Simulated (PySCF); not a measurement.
Al2(mu-F)2(Br)4 (Al₂Br₄F₂), SMILES [F][Al]([Br])[Br].[F][Al]([Br])[Br] (of the two monomers; the molecule is their bridged dimer), neutral, multiplicity 1. Atoms are numbered in the order given.

```xyz
8

Al     0.0000     0.0000     1.4113
Al     0.0000     0.0000    -1.4113
F     -1.1719     0.0000     0.0000
Br     0.0000     1.9855     2.4370
Br     0.0000    -1.9855     2.4370
F      1.1719     0.0000     0.0000
Br     0.0000     1.9855    -2.4370
Br     0.0000    -1.9855    -2.4370
```
Charge 0, spin multiplicity 1.

Geometry optimised at B3LYP-D3(BJ)/def2-SVP. The isomer is the one that the SMILES or the coordinates give; other isomers of the formula were not compared.

These are PySCF with ωB97X/def2-SVP values and carry that method's errors.

Gas-phase values at a fixed geometry.

| Property | Result |
|---|---|
| total energy | -10980.17414 hartree |
| point group | D2h |
| highest occupied level | -11.10 eV |
| lowest empty level | 0.99 eV |
| orbital gap | 12.10 eV |
| dipole moment | 0.00 D |
| quadrupole, principal values (traceless, Buckingham form, about the centre of nuclear charge) | -3.69, -2.62, 6.31 D·Å |
| mean static polarisability | 92.7 bohr³ (13.74 Å³) |
| polarisability, principal values | 65.3, 93.6, 119.4 bohr³ |
